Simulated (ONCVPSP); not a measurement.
**PBEsol ONCV dataset for Cm, scalar-relativistic all-electron reference.**

Cm, optimised norm-conserving Vanderbilt (ONCV), made with ONCVPSP 4.0.1 (PBEsol, scalar-relativistic). Core [Xe] 4f14 5d10, reference 5f7 6s2 6p6 6d1 7s2. Waves: 6s+7s: rc 2.50 bohr, ncon 4, nbas 7, qcut 4.5 1/bohr, 2 projectors; 6p: rc 2.85 bohr, ncon 4, nbas 7, qcut 6.8 1/bohr, 1 projector; 6d: rc 3.10 bohr, ncon 3, nbas 8, qcut 5.4 1/bohr, 2 projectors, debl 2.7 Ha; 5f: rc 1.55 bohr, ncon 4, nbas 9, qcut 15 1/bohr, 2 projectors, debl 1.2 Ha. Local part: polynomial inside 1.00 bohr (lpopt 5, dvloc0 0 Ha). Core correction: Teter function, fcfact 5.75, rcfact 1.75.

(1) Estimate the cutoffs (Ha) at which the residual kinetic energy of the hardest occupied pseudo-wave falls to 1 and 0.1 mHa per electron.

(2) Does the potential have ghost states?

(3) Which valence shell sets the plane-wave cutoff?

## Answers

(1) 59 Ha and 67 Ha.

(2) Ghosts flagged at negative energy: s at -298.9 eV, p at -182.0 eV; GHOST(+) flagged for d at 35.9 eV. A true bound ghost makes a file unfit for plane-wave use.

(3) 5f: 59 Ha for 1 mHa per electron, against 7 Ha for 7s.

Its largest configuration-test error is -28 meV (5f7 6s2 6p6 6d1 7s0). 1 of 4 tests not solved or not reliable.

Time and hardware: the ONCVPSP run behind this took 7.3 s (wall time) on one thread (processor not recorded).
